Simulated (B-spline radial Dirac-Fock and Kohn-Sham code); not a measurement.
## Cm⁷²⁺: scattering cross sections and density moments

System: Cm⁷²⁺ in the configuration [Ar] 3d6.

Method: configuration-average Dirac-Fock orbitals. Computed with a radial B-spline solver.

| Item | Value |
| --- | --- |
| Sum of ⟨r⟩ | 2.251 bohr |
| Sum of ⟨r²⟩ | 0.3019 bohr² |
| Sum of ⟨1/r⟩ | 645.40 per bohr |
| Langevin diamagnetic susceptibility | -0.239 × 10⁻⁶ cm³/mol |
| Lamb shielding (α²/3)Σ⟨1/r⟩ | 11460 ppm |

Coherent scattering is the Thomson cross section weighted by f₀², without anomalous dispersion; incoherent scattering is Klein-Nishina weighted by S. The Lamb formula is the non-relativistic shielding expression. Electron correlation is left out. A dash stands where the photon energy is too low for the impulse approximation behind that column.

| hν (keV) | coherent (b) | incoherent (b) | incoherent per electron (b) |
| --- | --- | --- | --- |
| 1 | 383.0 | – | – |
| 5 | 377.5 | – | – |
| 10 | 361.2 | – | – |
| 17.4793 | 322.3 | – | – |
| 30 | 243.5 | – | – |
| 100 | 59.38 | 6.679 | 0.278 |
| 200 | 20.06 | 7.408 | 0.309 |
| 500 | 4.094 | 6.296 | 0.262 |

Incoherent scattering overtakes coherent scattering between 200 and 500 keV.
